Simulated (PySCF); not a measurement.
**Löwdin shares of the frontier orbitals**

B(py)F3, C5H5BF3N.
Z-matrix (Å and degrees, PBE0-D3(BJ)/def2-SVP geometry), rows numbered from 1:
```
B 
N   1  1.6603
C   2  1.3350  1  120.92
C   3  1.3886  2  121.14  1   176.88
C   4  1.3927  3  118.78  2     0.06
C   5  1.3942  4  119.22  3     0.35
C   2  1.3366  1  118.14  3   177.62
H   3  1.0914  2  115.16  1    -3.28
H   4  1.0909  3  119.79  2   179.94
H   5  1.0926  4  120.40  3  -179.80
H   6  1.0908  5  121.46  4   179.64
H   7  1.0916  2  115.55  1     3.60
F   1  1.3705  2  104.95  3    14.24
F   1  1.3688  2  104.85  3  -106.01
F   1  1.3695  2  104.39  3   134.74
```

Theory: TDDFT CAM-B3LYP/def2-SVPD, vertical, gas phase, core orbitals frozen in the response in PySCF 2.14.0, density-fitted response routines.

Kohn–Sham orbitals with the atoms that hold most of them (Löwdin shares over 4%, at most four atoms; ? is withheld):

```csv
orbital,ε (eV),atoms
HOMO-3,-11.64,"F14 37%, F15 34%, F13 28%"
HOMO-2,-11.49,"N2 26%, F14 18%, F15 15%, F13 9%"
HOMO-1,-10.98,?
HOMO,?,"C7 21%, C4 20%, C3 20%, C6 19%"
LUMO,-1.30,?
LUMO+1,-0.58,"C6 19%, C4 19%, C3 18%, C7 18%"
LUMO+2,0.78,"C5 19%, C4 14%, C6 14%, H10 13%"
```

Question: Which atoms hold the HOMO-1, and with what shares?

Answer: C5 (bonded to 2 C and H) 26%; N2 (bonded to B and 2 C) 22%; C6 (bonded to 2 C and H) 14%; C4 (bonded to 2 C and H) 13%. By element: carbon 53% or more, nitrogen 22%.

Question: Which atoms hold the LUMO, and with what shares?

Answer: C5 (bonded to 2 C and H) 24%; N2 (bonded to B and 2 C) 21%; C7 (bonded to C, N and H) 13%; C3 (bonded to C, N and H) 12%. By element: carbon 49% or more, nitrogen 21%.

Question: What is the HOMO energy, and the HOMO–LUMO gap?

Answer: ε(HOMO) = -10.17 eV; the gap is 8.87 eV (0.3260 hartree).

Question: How does S1 compare with the orbital gap of 8.87 eV?

Answer: S1 is at 5.53 eV (f = 0.067), 3.34 eV below the gap, made of HOMO→LUMO (82%), HOMO-1→LUMO+1 (17%). Without the coupling terms of the response equations the lowest excitation would equal the gap.

Question: One configuration dominates each of S1, S3, S4 and S6. Which, and how do the shares of the two leading atoms of either orbital change from the occupied to the empty one?

Answer: 
- S1 (5.53 eV, f 0.067), HOMO→LUMO (82%): C7 21% → 13%, C4 20% → at most 13%, C5 at most 20% → 24%, N2 at most 20% → 21%
- S3 (6.52 eV, f 0.0051), HOMO-2→LUMO (91%): N2 26% → 21%, F14 18% → at most 13%, C5 at most 9% → 24%
- S4 (7.28 eV, f 0.0022), HOMO-2→LUMO+1 (91%): N2 26% → at most 18%, F14 18% → at most 18%, C6 at most 9% → 19%, C4 at most 9% → 19%
- S6 (7.56 eV, f 0.391), HOMO-1→LUMO+1 (79%): C5 26% → at most 18%, N2 22% → at most 18%, C6 14% → 19%, C4 13% → 19%

Löwdin shares depend on the basis, the more so with diffuse functions.

One conformer stands for the species.

The TDDFT CAM-B3LYP/def2-SVPD run behind this (15 atoms in its input) needed 83 s of wall time on one thread of Arm Neoverse V2, with a peak memory of 1.2 GiB. The host was shared with other jobs.
